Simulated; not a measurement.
The numbers below are computed, except where a source is named.
All-electron atom: a nucleus of charge 83.75 with 83 electrons in [Hg] 6p3. Code: a radial shooting solver on a logarithmic mesh with Libxc functionals. Model: Dirac Kohn-Sham, BLYP, spin-unpolarised, spherical densities, finite nucleus; open shells are shared between the two j in proportion to 2j + 1; Fermi nuclear charge, rms radius 5.5211 fm.

Spin-orbit splittings of the eigenvalues, e(l+1/2) - e(l-1/2), with zeta = 2 splitting/(2l+1) and mean radii in bohr:

| shell | occ. | splitting (eV) | zeta (eV) | <r> j=l-1/2 | <r> j=l+1/2 |
|---|---|---|---|---|---|
| 2p | 6 | 2422 | 1615 | 0.05315 | 0.06229 |
| 3p | 6 | 543.6 | 362.4 | 0.1594 | 0.1760 |
| 3d | 10 | 114.9 | 45.98 | 0.1527 | 0.1577 |
| 4p | 6 | 134.7 | 89.79 | 0.3722 | 0.4071 |
| 4d | 10 | 25.13 | 10.05 | 0.4100 | 0.4210 |
| 4f | 14 | 5.854 | 1.673 | 0.4291 | 0.4351 |
| 5p | 6 | 26.56 | 17.71 | 0.8655 | 0.9538 |
| 5d | 10 | 3.336 | 1.334 | 1.166 | 1.207 |
| 6p | 3 | 2.574 | 1.716 | 2.486 | 2.827 |

The calculation behind this needed 0.19 s on one thread (processor not recorded).
